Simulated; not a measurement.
Reactions of C2H9NOSn (`C[O][SnH]([CH3])[NH2]`).

Computed with an electronic-structure code on PBE0-D4/def2-TZVP structures; ΔE is electronic, products minus reactants. CCSD(T)/CBS is the MP2 limit (def2-TZVPP, def2-QZVPP) plus CCSD(T) − MP2 in def2-TZVPP, frozen cores. This one scheme is used for every species. Functionals use def2-TZVPP. Elements past krypton have def2 core potentials. For Se, Sn, Te outer-core shells are correlated without core-valence functions, which leaves a few kJ/mol of doubt a bond. Scalar relativity is left out up to krypton. Each species was taken in one conformer, which may not be the lowest.

```csv
reaction,HF/CBS(def2) (kJ/mol),MP2/CBS(def2) (kJ/mol),ωB97M-V (kJ/mol),r2SCAN-D4 (kJ/mol),CCSD(T)/CBS(def2) (kJ/mol)
`C[O][SnH]([CH3])[NH2]` + `N[SiH](N)[SiH3]` → `CN[SiH](N)[SiH3]` + `C[O][SnH2][NH2]`,66,87,73,74,80
`C[O][SnH]([CH3])[NH2]` + `CF` → `CCF` + `C[O][SnH2][NH2]`,10,28,15,15,23
`C[O][SnH]([CH3])[NH2]` + `C#C[SeH]` → `C#C[Se]C` + `[CH3][SnH]([NH2])[OH]`,-56,-76,-64,-66,-67
`C[O][SnH]([CH3])[NH2]` + `C=C[Te][SiH3]` → `C=C[Te][SiH2]C` + `[CH3][SnH]([NH2])[OH]`,-90,-116,-106,-106,-107
`C[O][SnH]([CH3])[NH2]` + H–F → `C[O][SnH]([NH2])[F]` + CH₄,-106,-76,-88,-95,-79
```

Largest T1 diagnostic: 0.014, for `C[O][SnH]([NH2])[F]`.

Wall-clock times of runs on species here: PBE0-D4/def2-TZVP vibrational analysis (11 runs), 1.2 s to 3.7 min each. They ran on 2 to 4 threads of various AMD EPYC, Arm Neoverse and Intel Xeon processors (where recorded), plus one NVIDIA H100 GPU for one of the runs. Some shared hosts and GPUs; development build.
